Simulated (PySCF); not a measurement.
# Telling isomers of C9H9N apart by NMR

Level of theory: shieldings: GIAO PBE0/pcSseg-1, PBE0-D3(BJ)/def2-SVP geometry, in PySCF (gas phase, equivalent nuclei averaged, a single conformation, non-relativistic Hamiltonian).

Scale: $^{1}$H, $^{13}$C against TMS (reference shieldings calculated alike). Where no couplings were computed, multiplicities follow the n + 1 count of equivalent neighbours, and m marks all less simple cases (inequivalent or close neighbours, rings, F or P nearby). Shifts are as computed. Against solution values, carbons near 30 ppm lie about +2 ppm off and those near 130 ppm about +5 ppm. Of 1211 compounds with measured shifts, 218 miss one by over three times the rms of a fit or turn the order of signals round; such compounds aren't used in these exercises. OH and NH positions are gas-phase values without hydrogen bonding to other molecules.

(1) Tabulate the signals of `Cc1c[nH]c2ccccc12`, `N#CCCc1ccccc1` and their relative energies.

(2) What is the quickest way to tell Cc1c[nH]c2ccccc12 from N#CCCc1ccccc1?

## Answers

(1) 
```json
{"SMILES": "Cc1c[nH]c2ccccc12", "carbon types": "3×C 5×CH 1×CH3", "δC": "138.8, 131.8, 127.3, 124.7, 124.3, 124.2, 116.2, 114.0, 12.0", "δH": "7.78 (d, 1H), 7.32 (m, 1H), 7.27 (m, 1H), 7.27 (m, 1H), 7.04 (br s, 1H), 6.83 (s, 1H), 2.44 (s, 3H)", "E rel. (kcal/mol)": "0.0"}
{"SMILES": "N#CCCc1ccccc1", "carbon types": "2×C 5×CH 2×CH2", "δC": "143.0, 135.1, 134.6, 133.4, 123.7, 34.8, 22.5", "δH": "7.53 (m, 2H), 7.47 (m, 2H), 7.47 (m, 1H), 2.60 (t, 2H), 2.20 (t, 2H)", "E rel. (kcal/mol)": "18.0"}
```

Energies are electronic energies at PBE0/pcSseg-1 on these geometries, without zero-point or thermal terms, each for the one conformer computed, which needn't be the lowest.

(2) Count the carbon signals: 9 against 7. The first has a methyl carbon on an aromatic ring (CH3) at 12.0 ppm, the second an sp3 CH2 on an aromatic ring at 34.8 ppm. Their most deshielded carbons lie at 138.8 and 143.0 ppm.

Timing: of two timed runs behind this (PBE0/pcSseg-1 NMR shielding; inputs of 19 atoms), the shorter needed 38 s of wall time and the longer 40 s, on one thread of Intel Xeon Platinum 8375C (where recorded). Some hosts were shared with other jobs, which can slow a run.
